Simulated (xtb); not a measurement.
xtb input (GFN2-xTB):

```bash
xtb mol.xyz --gfn 2 --ohess tight --chrg 0 --uhf 1
```
mol.xyz:
```
6

Ge     0.23908776     0.32227286     0.28244920
H     -0.52546331    -0.69892799    -0.81097749
H      0.82841506    -0.60755943     1.42152909
H     -0.88538599     1.20836593     0.90060673
H      1.36161496     1.12272816    -0.23127738
H     -0.92685507    -1.34884588    -1.54422278
```

Output:

```
-----------------------------------------------------------
     |                   =====================                   |
     |                           x T B                           |
     |                   =====================                   |
     |                         S. Grimme                         |
     |          Mulliken Center for Theoretical Chemistry        |
     |                    University of Bonn                     |
      -----------------------------------------------------------

   xtb is free software: you can redistribute it and/or modify it under
   the terms of the GNU Lesser General Public License as published by
   the Free Software Foundation, either version 3 of the License, or
   (at your option) any later version.

   xtb is distributed in the hope that it will be useful,
   but WITHOUT ANY WARRANTY; without even the implied warranty of
   MERCHANTABILITY or FITNESS FOR A PARTICULAR PURPOSE.  See the
   GNU Lesser General Public License for more details.

   Cite this work as:
   * C. Bannwarth, E. Caldeweyher, S. Ehlert, A. Hansen, P. Pracht,
     J. Seibert, S. Spicher, S. Grimme, WIREs Comput. Mol. Sci., 2020, 11,
     e01493. DOI: 10.1002/wcms.1493

   for GFN2-xTB:
   * C. Bannwarth, S. Ehlert and S. Grimme., J. Chem. Theory Comput., 2019,
     15, 1652-1671. DOI: 10.1021/acs.jctc.8b01176
   for GFN1-xTB:
   * S. Grimme, C. Bannwarth, P. Shushkov, J. Chem. Theory Comput., 2017,
     13, 1989-2009. DOI: 10.1021/acs.jctc.7b00118
   for GFN0-xTB:
   * P. Pracht, E. Caldeweyher, S. Ehlert, S. Grimme, ChemRxiv, 2019, preprint.
     DOI: 10.26434/chemrxiv.8326202.v1
   for GFN-FF:
   * S. Spicher and S. Grimme, Angew. Chem. Int. Ed., 2020, 59, 15665-15673.
     DOI: 10.1002/anie.202004239

   for ALPB and GBSA implicit solvation:
   * S. Ehlert, M. Stahn, S. Spicher, S. Grimme, J. Chem. Theory Comput.,
     2021, 17, 4250-4261. DOI: 10.1021/acs.jctc.1c00471

   for ddCOSMO and CPCM-X implicit solvation:
   * M. Stahn, S. Ehlert, S. Grimme, J. Phys. Chem. A,
     2023, XX, XXXX-XXXX. DOI: 10.1021/acs.jpca.3c04382

   for DFT-D4:
   * E. Caldeweyher, C. Bannwarth and S. Grimme, J. Chem. Phys., 2017,
     147, 034112. DOI: 10.1063/1.4993215
   * E. Caldeweyher, S. Ehlert, A. Hansen, H. Neugebauer, S. Spicher,
     C. Bannwarth and S. Grimme, J. Chem. Phys., 2019, 150, 154122.
     DOI: 10.1063/1.5090222
   * E. Caldeweyher, J.-M. Mewes, S. Ehlert and S. Grimme, Phys. Chem. Chem. Phys.
     2020, 22, 8499-8512. DOI: 10.1039/D0CP00502A

   for sTDA-xTB:
   * S. Grimme and C. Bannwarth, J. Chem. Phys., 2016, 145, 054103.
     DOI: 10.1063/1.4959605

   in the mass-spec context:
   * V. Asgeirsson, C. Bauer and S. Grimme, Chem. Sci., 2017, 8, 4879.
[...]
           -------------------------------------------------

      molecular mass/u    :       77.6672539
   center of mass at/Å    :        0.2384132       0.5869839       0.3093658
  moments of inertia/u·Å² :        0.5336088E+01   0.2325701E+02   0.2372508E+02
rotational constants/cm⁻¹ :        0.3159174E+01   0.7248409E+00   0.7105407E+00

 * 3 selected distances

     #   Z          #   Z                                           value/Å
     1  32 Ge       3   1 H                                       1.5438971 (max)
     1  32 Ge       4   1 H                                       1.5424594
     1  32 Ge       5   1 H                                       1.5423510 (min)

 * 1 distinct bonds (by element types)

   Z      Z             #   av. dist./Å        max./Å        min./Å
   1 H   32 Ge          3     1.5429025     1.5438971     1.5423510

           -------------------------------------------------
          |               Frequency Printout                |
           -------------------------------------------------
 projected vibrational frequencies (cm⁻¹)
eigval :       -0.00    -0.00    -0.00    -0.00     0.00     0.00
eigval :      -91.79   127.87   224.73   370.91   373.35   815.29
eigval :      819.01   822.17  1559.75  1766.26  1770.90  3309.31
 reduced masses (amu)
   1:  1.59   2:  8.32   3: 41.19   4: 60.68   5: 67.02   6: 29.81   7:  2.78   8:  2.97
   9:  2.72  10:  1.06  11:  1.15  12:  1.83  13:  2.78  14:  2.41  15:  1.35  16:  2.16
  17:  2.17  18:  1.01
 IR intensities (km·mol⁻¹)
   1:  1.05   2:  1.06   3:  0.10   4:  0.02   5:  0.06   6:  0.56   7:  1.94   8:  3.35
   9:  0.95  10:  3.90  11:  5.78  12:196.83  13:272.61  14:257.71  15:123.17  16:820.38
  17:819.74  18: 10.30
 Raman intensities (Ä⁴*amu⁻¹)
   1:  0.00   2:  0.00   3:  0.00   4:  0.00   5:  0.00   6:  0.00   7:  0.00   8:  0.00
   9:  0.00  10:  0.00  11:  0.00  12:  0.00  13:  0.00  14:  0.00  15:  0.00  16:  0.00
  17:  0.00  18:  0.00
 output can be read by thermo (or use thermo option).
 writing <g98.out> molden fake output.
 recommended (thermochemical) frequency scaling factor: 1.0
           -------------------------------------------------
          |             Thermodynamic Functions             |
           -------------------------------------------------

cs  symmetry found (for desy threshold:  0.10E+00) used in thermo

          ...................................................
          :                      SETUP                      :
          :.................................................:
          :  # frequencies                          11      :
          :  # imaginary freq.                       1      :
          :  linear?                             false      :
          :  only rotor calc.                    false      :
          :  symmetry                               cs      :
Note: The following floating-point exceptions are signalling: IEEE_UNDERFLOW_FLAG IEEE_DENORMAL
normal termination of xtb
          :  rotational number                       1      :
          :  scaling factor                  1.0000000      :
          :  rotor cutoff                   50.0000000 cm⁻¹ :
          :  imag. cutoff                  -20.0000000 cm⁻¹ :
          :.................................................:

    mode    ω/cm⁻¹     T·S(HO)/kcal·mol⁻¹    T·S(FR)/kcal·mol⁻¹   T·S(vib)
   ------------------------------------------------------------------------
       1    127.87    -0.88783 ( 97.72%)    -0.77615 (  2.28%)    -0.88528
       2    224.73    -0.57263 ( 99.76%)    -0.61006 (  0.24%)    -0.57272
   ------------------------------------------------------------------------

   temp. (K)  partition function   enthalpy   heat capacity  entropy
                                   cal/mol     cal/K/mol   cal/K/mol   J/K/mol
 298.15  VIB   5.00                 1322.211      8.742      7.627
         ROT  0.415E+04              888.752      2.981     19.534
         INT  0.207E+05             2210.964     11.723     27.161
         TR   0.662E+27             1481.254      4.968     38.947
         TOT                        3692.2176    16.6915    66.1080   276.5960

       T/K    H(0)-H(T)+PV         H(T)/Eh          T*S/Eh         G(T)/Eh
   ------------------------------------------------------------------------
    298.15    0.588392E-02    0.331298E-01    0.314101E-01    0.171973E-02
   ------------------------------------------------------------------------

         :::::::::::::::::::::::::::::::::::::::::::::::::::::
         ::                  THERMODYNAMIC                  ::
         :::::::::::::::::::::::::::::::::::::::::::::::::::::
         :: total free energy          -4.374827455769 Eh   ::
         ::.................................................::
         :: total energy               -4.376547187067 Eh   ::
         :: zero point energy           0.027245865755 Eh   ::
         :: G(RRHO) w/o ZPVE           -0.025526134457 Eh   ::
         :: G(RRHO) contrib.            0.001719731298 Eh   ::
         :::::::::::::::::::::::::::::::::::::::::::::::::::::
imag cut-off (cm-1) :    5.00
 found            1  significant imaginary frequency
 writing imag mode distorted coords to xtbhess.xyz
 for further optimization.

optimized geometry written to: xtbopt.xyz

           -------------------------------------------------
          | TOTAL ENERGY               -4.376547187067 Eh   |
          | TOTAL ENTHALPY             -4.343417397967 Eh   |
          | TOTAL FREE ENERGY          -4.374827455769 Eh   |
          | GRADIENT NORM               0.000194032791 Eh/α |
          | HOMO-LUMO GAP               5.597230368684 eV   |
           -------------------------------------------------

------------------------------------------------------------------------
------------------------------------------------------------------------
 total:
 SCF:
 ANC optimizer:
 analytical hessian:
```
